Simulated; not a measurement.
Values are calculated unless marked as measured or tabulated.
Md82+, 19 electrons, occupied as [Ar] 3d1.

Level of theory: scalar-relativistic Kohn-Sham, SCAN, spin-polarised, spherical densities, finite nucleus; open shells are filled with parallel spins first (spin-orbit coupling, left out, can overturn this in heavy ions); meta-GGA in the generalised Kohn-Sham scheme; Fermi nuclear charge, rms radius 5.89 fm (estimated from 0.836 A^(1/3) + 0.57 fm) (a radial shooting solver on a logarithmic mesh with Libxc functionals).

Energy parts (Ry):
| part | energy |
|---|---|
| total | -53973.2998 |
| kinetic | 69735.8298 |
| electron-nucleus | -127912.5448 |
| Hartree | 4764.2411 |
| exchange-correlation | -560.8259 |

Orbitals (lengths in bohr, moments of r in powers of bohr; <r^-3> diverges for s and p1/2; r(max) is where P^2 peaks):
orbital  occ.  eigenvalue (Ry)      <r^2>  <r^-3>    r(max)
1s up       1        -11308.16  0.0001987       -  0.006773
1s down     1        -11308.14  0.0001987       -  0.006773
2s up       1        -2627.951   0.002889       -   0.04140
2s down     1        -2627.158   0.002888       -   0.04140
2p up       3        -2210.042   0.002718   72600   0.03643
2p down     3        -2209.331   0.002716   72660   0.03642
3s up       1        -1022.640    0.01707       -    0.1150
3s down     1        -1021.587    0.01709       -    0.1150
3p up       3        -903.9411    0.01843   20850    0.1187
3p down     3        -902.9571    0.01845   20800    0.1187
3d up       1        -829.3369    0.01485    2165   0.09586

The highest occupied level is 3d up at -11283.7 eV. Spin moment in Bohr magnetons: 1. The electron density at the nucleus is 1.486e+07 e/bohr^3 (large components only).

Empty levels of this run are not shown, since the potential may be unsettled where no density lies.

The run behind this needed 0.13 s of wall time on one thread (processor not recorded).
